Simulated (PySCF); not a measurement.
Compound: C₅H₁₂Si.
Geometry (PBE0-D3(BJ)/def2-SVP, Å), atoms numbered from 1 in this order:
```
atom  x, y, z in Å
C1    -2.5912   -0.1570    0.1898
C2    -1.0924   -0.2677    0.0263
C3    -0.3990    0.5500   -1.0833
C4     0.7630    0.8486   -0.1012
Si5    2.2854   -0.2368   -0.3287
C6    -0.1723    0.4182    1.0579
H7    -3.1211   -0.5739   -0.6816
H8    -2.9393   -0.7004    1.0829
H9    -2.8994    0.8960    0.2969
H10   -0.8061   -1.3288   -0.0692
H11   -0.9677    1.4637   -1.3225
H12   -0.1706    0.0349   -2.0309
H13    1.0972    1.8989   -0.0719
H14    1.8907   -1.6811   -0.3762
H15    3.2427   -0.0503    0.8068
H16    2.9887    0.0976   -1.6070
H17    0.2421   -0.2056    1.8670
H18   -0.6664    1.2883    1.5207
```

Level: PBE0/pcSseg-1 in PySCF, non-relativistic, on one gas-phase PBE0-D3(BJ)/def2-SVP geometry that isn't relaxed in the solvent. The solvent is an IEF-PCM continuum (Bondi radii, 1.10 Å for H, scaled by 1.2). Only the electrostatic response of the medium enters.

```
run  E − E(gas) (kcal/mol)  HOMO (eV)  HOMO–LUMO gap (eV)  dipole (D)
gas                   0.00      -8.09                9.04        0.97
  P                  -0.54      -7.97                8.99        1.13
  Q                  -0.77      -7.95                8.98        1.20
```

Q: The runs were made in chloroform and water. Which run belongs to which solvent?

A: P = chloroform, Q = water. The dielectric constants are 4.711 (chloroform), 78.36 (water), and the energy falls further as ε rises. In this model the ground state sees the solvent through ε alone.

Q: How constant is the ratio of the lowering to (ε − 1)/(2ε + 1)?

A: 
```json
{"solvent": "chloroform", "(ε − 1)/(2ε + 1)": "0.356", "E − E(gas) (kcal/mol)": "-0.54", "ratio (kcal/mol)": "-1.5", "polarisation term (kcal/mol)": "-0.58"}
{"solvent": "water", "(ε − 1)/(2ε + 1)": "0.490", "E − E(gas) (kcal/mol)": "-0.77", "ratio (kcal/mol)": "-1.6", "polarisation term (kcal/mol)": "-0.83"}
```

The ratio changes by +2.3 % in size from chloroform to water. The polarisation term is half the interaction of the solute with the induced surface charges.

Time and hardware: 3 timed runs behind this (PBE0/pcSseg-1 NMR shielding; inputs of 18 atoms) needed 27 to 32 s of wall time each, on one thread of Arm Neoverse V1. The hosts were shared with other jobs, which can slow a run.
